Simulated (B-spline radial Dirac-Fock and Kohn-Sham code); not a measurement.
Magnetic form factor of the 3d shell of At⁶¹⁺

System: At⁶¹⁺ in the configuration [Ar] 3d6.

Method: Dirac-Fock orbitals of the configuration average with a finite nucleus. Computed with a radial finite-basis atomic code. ⟨j_K⟩ is the integral of the 3d radial density with the spherical Bessel function j_K(4πsr), s = sin θ/λ.

```csv
s (Å⁻¹),⟨j0⟩,⟨j2⟩,⟨j4⟩
0,1.0000,0.0000,0.0000
0.05,0.9996,0.0002,0.0000
0.1,0.9982,0.0007,0.0000
0.15,0.9960,0.0016,0.0000
0.2,0.9930,0.0028,0.0000
0.25,0.9890,0.0044,0.0000
0.3,0.9842,0.0063,0.0000
0.35,0.9786,0.0085,0.0000
0.4,0.9721,0.0111,0.0001
0.45,0.9649,0.0139,0.0001
0.5,0.9568,0.0171,0.0001
0.6,0.9384,0.0243,0.0002
0.7,0.9171,0.0325,0.0005
0.8,0.8932,0.0417,0.0008
0.9,0.8667,0.0517,0.0012
1,0.8382,0.0623,0.0018
1.1,0.8076,0.0734,0.0025
1.2,0.7755,0.0850,0.0035
1.4,0.7074,0.1085,0.0061
1.6,0.6360,0.1318,0.0097
```

Radial moments of the shell: ⟨r²⟩ = 0.02396, ⟨r⁴⟩ = 0.0009641, ⟨r⁶⟩ = 5.857e-05 in powers of bohr.
